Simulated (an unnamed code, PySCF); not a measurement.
System: C$_{3}$H$_{4}$N$_{2}$, charge 0, singlet. C3H4N2 (SMILES c1cn[nH]c1).
B3LYP-D3(BJ)/def2-TZVP minimum from the unnamed code:
```xyz
9

C      0.0606     1.1839     0.1566
C      1.1223     0.2849    -0.0753
N      0.6900    -0.9637    -0.2029
N     -0.6429    -0.8722    -0.0544
C     -1.0676     0.3947     0.1632
H      0.1097     2.2492     0.2981
H      2.1765     0.4956    -0.1538
H     -1.1989    -1.7069    -0.1124
H     -2.1086     0.6317     0.3019
```
Charge 0, spin multiplicity 1.

Atomisation energy term by term, kcal/mol (programs: the unnamed code). Open shells are spin-unrestricted; no spin-orbit coupling. Cores are frozen in correlated methods. Rows without X2C or -DK are non-relativistic. CBS(X,Y): correlation extrapolated as X^-3, Hartree-Fock from the larger set. A bracket is a step between two methods taken in the basis named. 'core' is core correlation in cc-pwCVTZ, 'X2C' scalar relativity in cc-pVTZ-DK, both at CCSD(T). For partners of very few electrons the exact lower level stands in for a higher one.

| term | basis | kcal/mol |
|---|---|---|
| Hartree-Fock | cc-pVQZ | 628.53 |
| CCSD correlation | CBS(cc-pVTZ,cc-pVQZ) | 282.69 |
| (T) | CBS(cc-pVTZ,cc-pVQZ) | 24.76 |
| CCSDT(Q) - CCSD(T) | cc-pVDZ | 0.99 |
| core correlation | cc-pwCVTZ | 4.80 |
| scalar relativity | X2C, cc-pVTZ-DK | -0.96 |
| minus zero-point energy | harmonic, PySCF's Hessian at B3LYP-D3(BJ)/def2-TZVP | -44.63 |
| sum: D0 |  | 896.2 |
